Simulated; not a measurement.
Reactions of CH₆AlFGeO, SMILES `C[O][GeH]([F])[AlH2]`.

Gas-phase electronic energies from the program, PBE0-D4/def2-TZVP geometries. CCSD(T)/CBS is the MP2 limit (def2-TZVPP, def2-QZVPP) plus CCSD(T) − MP2 in def2-TZVPP, frozen cores. This one scheme is used for every species. Functionals use def2-TZVPP. B3LYP here is the variant with VWN-RPA as its local correlation; programs differ in this. For Ge, Se outer-core shells are correlated without core-valence functions, which leaves a few kJ/mol of doubt a bond. Scalar relativity is left out up to krypton. Each species was taken in one conformer, which may not be the lowest. Close contacts that the SMILES don't draw, and that count in the energies: S···Al 2.50 Å in `[AlH2][CH](S)O[SiH3]`.

| reaction | PBE-D4 (kJ/mol) | B2PLYP (kJ/mol) | ωB97X-V (kJ/mol) | B3LYP-D4 (kJ/mol) |
| --- | --- | --- | --- | --- |
| `C[O][GeH]([F])[AlH2]` + `OB([SiH3])Cl` → `[F][GeH]([AlH2])[SiH3]` + `COB(O)Cl` | -116 | -114 | -112 | -117 |
| `C[O][GeH]([F])[AlH2]` + `OC(S)O[SiH3]` → `[AlH2][CH](S)O[SiH3]` + `C[O][GeH]([OH])[F]` | -80 | -88 | -81 | -82 |
| `C[O][GeH]([F])[AlH2]` + `CO[Si](N)(O)[SiH3]` → `C[O][GeH]([F])[O]C` + `N[Si](O)([AlH2])[SiH3]` | 100 | 108 | 104 | 111 |
| `C[O][GeH]([F])[AlH2]` + `N#CBCl` → `[AlH2][BH]Cl` + `C[O][GeH]([F])[C]#N` | 97 | 89 | 83 | 96 |
| `C[O][GeH]([F])[AlH2]` + `CNBF` → `C[O][GeH]([F])[F]` + `CN[BH][AlH2]` | 116 | 115 | 111 | 121 |
| `C[O][GeH]([F])[AlH2]` + `CBNC` → `C[NH][GeH]([F])[O]C` + `C[BH][AlH2]` | 197 | 192 | 183 | 195 |
| `C[O][GeH]([F])[AlH2]` + H₂O → `C[O][GeH]([OH])[F]` + `[AlH3]` | -6 | -26 | -27 | -18 |
| `C[O][GeH]([F])[AlH2]` + `O[SiH2]N[SiH](O)F` → `C[O][GeH2][AlH2]` + `O[SiH2]N[Si](O)(F)F` | -72 | -72 | -73 | -76 |
| `C[O][GeH]([F])[AlH2]` + `CO[SiH2][SeH]` → `C[O][GeH]([F])[SeH]` + `CO[SiH2][AlH2]` | 28 | 34 | 30 | 32 |
| `C[O][GeH]([F])[AlH2]` + `O=C(O)O[SiH3]` → `C[O][GeH]([OH])[F]` + `O=[C]([AlH2])O[SiH3]` | 3 | -16 | -7 | -8 |

Q: Give the CCSD(T)/CBS values in the same order. (Estimate.)

A: the program gave: -115, -89, 107, 82, 112, 184, -19, -80, 35, -19 kJ/mol.

Largest T1 diagnostic: 0.016, for `O=[C]([AlH2])O[SiH3]`.

Wall-clock times of runs on species here (3 to 15 atoms): PBE-D4/def2-TZVPP single point (29 runs), 0.25 to 15 s each on 2 to 4 threads, plus one NVIDIA H100 GPU for 5 of the runs; CCSD(T)/def2-QZVPP single point (4 runs), 1.4 to 23 s each on 2 threads, plus one NVIDIA H100 GPU for 2 of the runs; MP2/def2-QZVPP single point (25 runs), 4.2 to 40 s each on 2 to 4 threads, plus one NVIDIA H100 GPU for 7 of the runs; PBE0-D4/def2-TZVP vibrational analysis (17 runs), 0.8 s to 3.5 min each on 2 to 4 threads. They ran on various AMD EPYC, Arm Neoverse and Intel Xeon processors (where recorded). Some hosts and some GPUs were shared, and the program was a development build.
